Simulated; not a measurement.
Reactions of C₂H₅ISi, SMILES `C=C[SiH2]I`.

Isolated molecules relaxed with PBE0-D4/def2-TZVP; ΔE leaves out vibrations. CBS: MP2 limit from def2 TZ/QZ plus the TZ coupled-cluster correction, frozen cores. This one scheme is used for every species, atoms too. No spin–orbit coupling; open shells (•) take unrestricted orbitals. Spin–orbit coupling would lower the free atoms: a little for C, Si; strongly for I. Elements past krypton have def2 core potentials. Bonds to I are less sure, by a few kJ/mol each and by 10 to 20 or more in all where they break to atoms, as the def2 sets lack core-valence functions. One conformer a species, not always the lowest.

Task: Order these by ΔE at CCSD(T)/CBS, lowest first. (Best estimate.)
A. `C=C[SiH2]I` → `C=CI` + `[SiH2]`
B. `C=C[SiH2]I` + `CCOC=O` → `C=CC(=O)OCC` + `[SiH3]I`
C. `C=C[SiH2]I` → 2 C• + 5 H• + I• + Si•
D. `C=C[SiH2]I` + NH₃ → `N[SiH2]I` + `C=C`
E. `C=C[SiH2]I` + `OB(O)Cl` → `C=C[SiH2]B(O)Cl` + `OI`
F. `C=C[SiH2]I` + HCl → `C=C[SiH2]Cl` + HI
G. `C=C[SiH2]I` + H–F → `F[SiH2]I` + `C=C`
H. `C=C[SiH2]I` + NH₃ → `C=C[SiH2]N` + HI

Result: G (-121.4 kJ/mol), D (-50.5 kJ/mol), F (-6.7 kJ/mol), B (+9.0 kJ/mol), H (+46.5 kJ/mol), A (+369.4 kJ/mol), E (+385.5 kJ/mol), C (+3193.3 kJ/mol).

Largest T1 diagnostic: 0.014, for `CCOC=O`.

Wall-clock times of runs on species here (2 to 15 atoms): PBE0-D4/def2-TZVP relaxation (18 runs), 0.65 to 85 s each on 2 to 4 threads, plus one NVIDIA H100 GPU for one of the runs; PBE0-D4/def2-TZVP vibrational analysis (15 runs), 0.9 s to 5.3 min each on 2 to 4 threads. They ran on various AMD EPYC and Arm Neoverse processors (where recorded). Some hosts and some GPUs were shared with other jobs. The program was a development build.
